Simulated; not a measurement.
Reactions of CH5B2N, SMILES `BC=NB`.

Computed with an electronic-structure code on PBE0-D4/def2-TZVP structures; ΔE is electronic, products minus reactants. CCSD(T)/CBS adds triple-zeta CCSD(T) − MP2 to the extrapolated MP2 energy (def2 sets, frozen cores). This one scheme is used for every species. Functionals use def2-TZVPP. Elements past krypton have def2 core potentials. For Sn outer-core shells are correlated without core-valence functions, which leaves a few kJ/mol of doubt a bond. Each species was taken in one conformer, which may not be the lowest.

| reaction | CCSD(T)/CBS(def2) (kcal/mol) |
| --- | --- |
| `BC=NB` + `[SiH3]N[SiH3]` → `BN([SiH3])[SiH3]` + `BN=C` | -29.0 |
| `BC=NB` + `Cl[SiH2][SnH3]` → `B[SiH](Cl)[SnH3]` + `BN=C` | 3.7 |
| `BC=NB` + CH₃SH → `BN=CSC` + BH₃ | 2.6 |
| `BC=NB` + `CB(N)N` → `BNB(C)N` + `BN=C` | -30.5 |
| `BC=NB` + `C=CNC` → `BN(C)C=C` + `BN=C` | ? |
| `BC=NB` + `C1N[SiH2]1` → `BN1C[SiH2]1` + `BN=C` | ? |

**Question.** Fill in the missing values. (Estimate.)

**Answer.** Computed: `BC=NB` + `C=CNC` → `BN(C)C=C` + `BN=C`: -37.6 kcal/mol; `BC=NB` + `C1N[SiH2]1` → `BN1C[SiH2]1` + `BN=C`: -32.9 kcal/mol.

Largest T1 diagnostic: 0.017, for `BC=NB`.

Wall times of runs on species here (4 to 13 atoms): PBE0-D4/def2-TZVPP single point (15 runs), 0.35 to 4.5 s each; PBE0-D4/def2-TZVP vibrational analysis (14 runs), 3.5 s to 3.5 min each. They ran on 2 to 4 threads of various AMD EPYC, Arm Neoverse and Intel Xeon processors (where recorded). Some hosts were shared, and the program was a development build.
